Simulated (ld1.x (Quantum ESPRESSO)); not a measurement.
**PBE TM dataset for bismuth (Bi), fully relativistic all-electron reference.**

- Element: Bi
- Generator: ld1.x (Quantum ESPRESSO) 7.5
- Type: norm-conserving Troullier–Martins (Kleinman–Bylander form)
- Functional: PBE
- Relativity: fully relativistic
- Frozen core: [Xe]
- Valence charge: 29
- Reference configuration: 4f14 5d10 6s2 6p1 (charge +2)
- Partial waves: 6s (bound): rc 1.75 bohr; 5d (bound): rc 1.35 bohr; 4f (bound): rc 0.50 bohr; 6p (bound): rc 2.30 bohr
- Local potential: the p channel
- Core correction: none

Open shells are filled in proportion to 2j + 1 (rel_dist='average').

Question: Does the generator finish with these settings?

Answer: No. ld1.x (Quantum ESPRESSO) 7.5 stopped with "run_pseudo: Errors in PS-KS equation": the pseudo-atom solver did not find the valence states with the expected number of nodes, which is the usual sign of a ghost state. Before that it printed "Warning: n=4, l=3 expected 0 nodes, found 1".

Run time: the run behind this lasted 1.1 s of wall time on one thread (processor not recorded).
